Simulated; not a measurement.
Counterpoise correction, worked out

The pair of C2H6O (SMILES CCO, atoms 1–9) and C4H8O (SMILES C1CCOC1, atoms 10–22), both closed shells, in one local arrangement (a lower one may exist), relaxed at PBE0-D4/def2-TZVP:

C1  (-0.277, 0.411, -2.958)
C2  (0.540, -0.765, -2.471)
O3  (-0.060, -1.439, -1.382)
H4  (0.238, 0.930, -3.771)
H5  (-0.452, 1.123, -2.149)
H6  (-1.249, 0.083, -3.339)
H7  (1.512, -0.426, -2.103)
H8  (0.735, -1.461, -3.298)
H9  (-0.929, -1.745, -1.655)
C10  (0.871, -0.357, 1.795)
C11  (0.509, 1.003, 1.212)
C12  (-1.009, 0.933, 1.217)
O13  (-1.366, 0.147, 2.344)
C14  (-0.225, -0.546, 2.832)
H15  (1.871, -0.392, 2.231)
H16  (0.799, -1.120, 1.017)
H17  (0.918, 1.167, 0.214)
H18  (0.858, 1.809, 1.864)
H19  (-1.487, 1.912, 1.310)
H20  (-1.374, 0.450, 0.302)
H21  (-0.488, -1.596, 2.988)
H22  (0.066, -0.120, 3.802)
(Å)

Program: an electronic-structure code. Basis: def2-TZVPPD. Cores are frozen in the correlated methods.

CCSD(T) total energies in eV:

| system | geometry | basis functions | energy |
| --- | --- | --- | --- |
| pair | pair | all | -10527.48642 |
| C2H6O | as in the pair | all (partner as ghosts) | -4212.45911 |
| C4H8O | as in the pair | all (partner as ghosts) | -6314.93047 |
| C2H6O | as in the pair | its own | -4212.44117 |
| C4H8O | as in the pair | its own | -6314.91702 |
| C2H6O | free (PBE0-D4 minimum) | its own | -4212.44100 |
| C4H8O | free (PBE0-D4 minimum) | its own | -6314.91746 |

Problem. Work out the interaction energy with and without the counterpoise correction, the superposition error, and the binding energy from the relaxed fragments.

Solution. Without correction: -10527.48642 − (-4212.44117) − (-6314.91702) = -0.12823 eV.
With correction (each fragment in the whole basis): -10527.48642 − (-4212.45911) − (-6314.93047) = -0.09684 eV = -2.23 kcal/mol.
The superposition error is the difference, 0.03139 eV, 24 % of the uncorrected value: each fragment borrows its partner's functions.
Deformation from the free shapes: -0.00017 eV for C2H6O and 0.00044 eV for C4H8O (a small negative value is possible, since the free shapes are minima of another method).
Binding energy from relaxed fragments: -0.09684 + (-0.00017) + 0.00044 = -0.09657 eV = -2.23 kcal/mol (electronic, without zero-point energy; negative means bound). For comparison, the corrected interaction energy by CCSD(T) at an estimated basis limit (MP2 extrapolated from triple and quadruple zeta, plus CCSD(T) − MP2 in triple zeta) is -0.105 eV; triple zeta with the correction binds less.

The T1 diagnostic stays at or below 0.011.

For scale, one of the runs: CCSD(T)/def2-TZVPPD, 540 basis functions, launched by `dft run in.yaml --threads 5 --pin off --events-out ev --progress --plain --max-ram 66560MiB --backend cuda --devices 0, --max-vram 37GiB`. The run took 51 s on 5 CPU threads of an AMD EPYC 7R13 and a share of one NVIDIA H100 (shared host), with 3.4 GiB of host memory at its peak.
